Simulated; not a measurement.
```yaml
crystal:
  periodic: [false, false, false]
  atoms:
    - {symbol: Al, position_ang: [-1.577146, 0.760711, -0.702178]}
    - {symbol: C, position_ang: [-0.089253, -0.463285, -0.472362]}
    - {symbol: N, position_ang: [0.150913, -1.147556, 0.870714]}
    - {symbol: Si, position_ang: [1.255002, 0.112079, 0.652557]}
    - {symbol: H, position_ang: [-1.696991, 1.503232, -2.119294]}
    - {symbol: H, position_ang: [-2.373527, 1.227899, 0.571866]}
    - {symbol: H, position_ang: [0.422881, -0.945599, -1.369708]}
    - {symbol: H, position_ang: [0.463589, -2.114759, 0.696293]}
    - {symbol: H, position_ang: [1.051290, 1.250556, 1.679831]}
    - {symbol: H, position_ang: [2.612842, -0.170210, 0.276831]}
basis:
  gaussian: {orbitals: def2-SVP, final_grid: {core_spheres: 1, valence_spheres: 1, degree: 1}}
hamiltonian: {xc: {name: r2SCAN}}
output: {forces: true}
```

```sh
$ dft run in.yaml --threads 2 --pin off --events-out ev --progress --plain --max-ram 4352MiB
```

Output, abridged:

```
Functional definition: r2SCAN
1067 factors; their error is unknown
mean field evaluation 1: about -17078.8666 eV, gradient 6.0e1 eV
mean field evaluation 2: about -17007.8358 eV, gradient 1.4e2 eV
mean field evaluation 4: about -17087.3550 eV, gradient 1.6e1 eV
mean field evaluation 8: about -17043.7205 eV, gradient 7.4e1 eV
mean field evaluation 16: about -17090.1741 eV, gradient 1.6e1 eV
a density is far from that of the atoms, so the factors are made again for it
1040 factors; integrals over basis functions are off by at most 1.2e-3 eV
mean field evaluation 32: about -16974.6177 eV, gradient 1.2e2 eV
mean field -17093.27806677 eV, -628.1663827136 hartree, gradient 1.9e-5 eV, S^2 0.000000; 0 other end points of the search recorded, 0 dependent functions left out
reference -17093.27810852 eV, -628.1663842482 hartree; 23, 23 occupied and 71, 71 virtual orbitals, 1040 factors
Total energy: -17093.27810852 eV, -628.1663842482 hartree
Atom 0 at    -1.577146     0.760711    -0.702178 Å, force     0.242633     2.305745     9.772756 eV/Å
Atom 1 at    -0.089253    -0.463285    -0.472362 Å, force    -2.740700    -7.938868     3.185818 eV/Å
Atom 2 at     0.150913    -1.147556     0.870714 Å, force    35.481604     8.320795   -19.726131 eV/Å
Atom 3 at     1.255002     0.112079     0.652557 Å, force   -54.254810   -13.321100    21.336785 eV/Å
Atom 4 at    -1.696991     1.503232    -2.119294 Å, force     0.179061     1.764154    -3.558906 eV/Å
Atom 5 at    -2.373527     1.227899     0.571866 Å, force     6.977060    -5.444320    -9.252093 eV/Å
Atom 6 at     0.422881    -0.945599    -1.369708 Å, force    -3.695187     6.048795     7.157309 eV/Å
Atom 7 at     0.463589    -2.114759     0.696293 Å, force    -5.908082     4.571365    -0.177519 eV/Å
Atom 8 at     1.051290     1.250556     1.679831 Å, force     8.363730    11.872170    -2.085301 eV/Å
Atom 9 at     2.612842    -0.170210     0.276831 Å, force    15.354692    -8.178736    -6.652717 eV/Å
Dipole moment:    -0.700200    -0.319062    -0.469534 e Å
```

Problem. What is wrong with this run?

Solution. The integration grid is far too coarse. The run converged. The result belongs to that input, not to the molecule as meant.
